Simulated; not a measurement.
Reactions of ClFH6Si3, SMILES `F[SiH](Cl)[SiH2][SiH3]`.

Calculated with an electronic-structure code (gas phase, PBE0-D4/def2-TZVP geometries, no zero-point term in ΔE). CBS: MP2 limit from def2 TZ/QZ plus the TZ coupled-cluster correction, frozen cores. This one scheme is used for every species, atoms too. Open shells (•) are unrestricted, without spin–orbit coupling. Spin–orbit coupling would lower the free atoms: a little for Cl, F, Si. Bonds to Se are less sure, by a few kJ/mol each and by 10 to 20 or more in all where they break to atoms, as the def2 sets lack core-valence functions. Scalar relativity is left out up to krypton. One conformer a species, not always the lowest.

**Question.** Order these by ΔE at CCSD(T)/CBS, lowest first. (Best estimate.)
A. `F[SiH](Cl)[SiH2][SiH3]` → Cl• + F• + 6 H• + 3 Si•
B. `F[SiH](Cl)[SiH2][SiH3]` → `F[SiH]([SiH3])[SiH2]Cl`
C. `F[SiH](Cl)[SiH2][SiH3]` + `OB(Cl)CF` → `FCB(Cl)O[SiH3]` + `F[SiH]([SiH3])Cl`
D. `F[SiH](Cl)[SiH2][SiH3]` + `OBS` → `OBS[SiH3]` + `F[SiH]([SiH3])Cl`
E. `F[SiH](Cl)[SiH2][SiH3]` + `C[SeH]` → `C[Se][SiH](F)Cl` + disilane
F. `F[SiH](Cl)[SiH2][SiH3]` → `F[SiH]Cl`• + `[SiH2][SiH3]`•
G. `F[SiH](Cl)[SiH2][SiH3]` + H₂O → `O[SiH](F)[SiH2][SiH3]` + HCl
H. `F[SiH](Cl)[SiH2][SiH3]` + H₂S → `[SiH3][SiH2]S` + `F[SiH2]Cl`

**Answer.** C (-91.4 kJ/mol), E (-66.7 kJ/mol), H (-53.7 kJ/mol), D (-42.6 kJ/mol), G (-0.5 kJ/mol), B (+25.2 kJ/mol), F (+332.7 kJ/mol), A (+3445.7 kJ/mol).

Largest T1 diagnostic: 0.015, for `[SiH2][SiH3]`•.

Wall-clock times of runs on species here (2 to 12 atoms): PBE0-D4/def2-TZVP relaxation (18 runs), 0.6 to 99 s each; PBE0-D4/def2-TZVP vibrational analysis (15 runs), 0.8 s to 5.1 min each. They ran on 2 to 4 threads of various AMD EPYC, Arm Neoverse and Intel Xeon processors (where recorded). Some hosts were shared, so the times are rough. The program was a development build.
